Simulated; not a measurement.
Harmonic frequencies (cm⁻¹) at PBE0-D4/def2-TZVP from the program: 215, 239, 374, 508, 555, 616, 663, 728, 747, 912, 944, 981, 1028, 1089, 1162, 1208, 1365, 1405, 1474, 1487, 2238, 2260, 3034, 3079, 3103, 3130, 3603.

Which molecule is it?
A. `C=C[SiH2]N`
B. `CC(=N)[SiH3]`
C. `C1C[SiH2]N1`
D. `CC1N[SiH2]1`

D.

Wall times of runs on species here: PBE0-D4/def2-TZVP vibrational analysis (4 runs), 3.3 to 5.3 min each. They ran on 2 threads of Arm Neoverse V1 (where recorded). Some shared hosts; development build.
